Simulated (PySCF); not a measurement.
# Structure elucidation problem

Molecular formula: C5H6N2O. Simulated spectra:

1H NMR (500 MHz, computed): δ 8.36 (s, 1H), 6.26 (m, 1H), 5.72 (m, 1H), 5.51 (m, 1H), 3.84 (d, 2H).

13C{1H} NMR (computed): δ 185.0 (C), 163.2 (CH), 141.5 (CH), 126.4 (CH2), 37.5 (CH2).

[PySCF 2.14: NMR shieldings at PBE0/pcSseg-1/GIAO; coordinates at the GFN2-xTB level; isolated molecule; fast rotation and ring inversion assumed for equivalent nuclei; one conformer; non-relativistic Hamiltonian]

Shifts are taken against calculated references (same method and geometry level): 1H (σ = 31.72 ppm), 13C (σ = 186.93 ppm) against TMS.

Which candidate is it?
A. CC(=O)N/C=C/C#N
B. COc1cnccn1
C. C=CCc1ncno1
D. c1nnc(C2CC2)o1
E. C=C(CC#N)NC=O
F. COc1ccnnc1

## Answers

C. 

1. The formula gives 4 degrees of unsaturation (1 ring in the answer).
2. 5 carbon signals for 5 carbons: no two carbons are equivalent.
3. Carbon types of the structure: 1 × C, 2 × CH, 2 × CH2, which accounts for all hydrogens.
4. δC 185.0: substituted aromatic carbon next to the ring oxygen.
5. δC 163.2: aromatic CH between two ring heteroatoms.
6. δC 141.5: alkene CH; an sp2 carbon of a C=C bond.
7. δC 126.4: terminal =CH2 carbon; as expected for a trigonal carbon in a double bond.
8. δH 8.36: hydrogen on an aromatic CH between two ring heteroatoms; ring-current deshielding.

The others: C=C(CC#N)NC=O would give 4 signals for carbon-bound and other non-exchanging H, not 5; CC(=O)N/C=C/C#N would give 3 signals for carbon-bound and other non-exchanging H, not 5; COc1ccnnc1 would give 4 signals for carbon-bound and other non-exchanging H, not 5; c1nnc(C2CC2)o1 would give 4 carbon signals, not 5; COc1cnccn1 would give 4 signals for carbon-bound and other non-exchanging H, not 5.

Shifts are as computed. Against solution values, carbons near 30 ppm lie about +3 ppm off and those near 130 ppm about +5 ppm. Of 1211 compounds with measured shifts, 218 miss one by over three times the rms of a fit or turn the order of signals round; such compounds aren't used in these exercises. Multiplicities follow the n + 1 count of equivalent neighbours, as no J values were calculated; m marks all less simple cases, F and P coupling included.

Timing: 6 timed runs behind this (PBE0/pcSseg-1 NMR shielding; inputs of 14 atoms) took 14 to 35 s of wall time each (median 17 s), on one thread of various AMD EPYC and Arm Neoverse processors (where recorded). Some hosts were shared with other jobs.
